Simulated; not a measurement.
Total energies of Ge₃C₄ (the lowest singlet isomer of a short search) from the program at PBE0-D4/def2-TZVP, gas phase (1 Eh = 27.2114 eV = 2625.5 kJ/mol). The reference geometry is relaxed at PBE0-D4/def2-SVP.

```xyz
7

Ge    0.9941   -0.0810   -1.9296
Ge   -1.0299    0.3909    1.8720
Ge    0.1666   -1.4370    0.2664
C    -0.8985   -0.0302   -1.1943
C    -1.4892    0.1066   -0.0861
C     0.8338    0.5939    1.0903
C     1.4231    0.4568   -0.0186
```

```
                 state                     geometry  energy (Eh)
      charge 0 singlet                    reference  -6382.37985
      charge 1 doublet                    reference  -6382.05315
      charge 0 triplet  relaxed at PBE0-D4/def2-SVP  -6382.30973
      charge 0 quintet  relaxed at PBE0-D4/def2-SVP  -6382.25861
free Ge atom (triplet)                            –  -2076.65516
 free C atom (triplet)                            –    -37.80537
```

Task: Work out the vertical ionisation energy to the doublet.

Result: E(charge 1 doublet) − E(charge 0 singlet) = -6382.05315 − (-6382.37985) = 0.32670 Eh = 8.89 eV. For comparison, −ε of the highest occupied level is 7.17 eV at this level, 1.72 eV less.

Task: Which of the charge 0 states is lowest, and how far above it are the others?

Result: The singlet. triplet: -6382.30973 − (-6382.37985) = 0.07012 Eh = 184.1 kJ/mol; quintet: -6382.25861 − (-6382.37985) = 0.12124 Eh = 318.3 kJ/mol. The quintet differs in its bonds from the reference.

Task: What is the binding energy per atom against free atoms?

Result: Atoms: 3 × (-2076.65516) + 4 × (-37.80537) = -6381.18696 Eh. Binding: -6381.18696 − (-6382.37985) = 1.19289 Eh = 32.46 eV, or 4.64 eV for each of 7 atoms (no zero-point energy, no counterpoise term).

The structure comes from a short search, and lower isomers may exist.

Timing: 4 timed runs behind this (PBE0-D4/def2-TZVP single point; inputs of 7 atoms) needed 11 to 35 s of wall time each, on 4 threads of Arm Neoverse V2. Launch command: `dft run in.yaml --threads 4 --pin off --events-out ev --progress --plain --max-ram 4787MiB`. The hosts were shared, so the times are rough. The program was a development build.
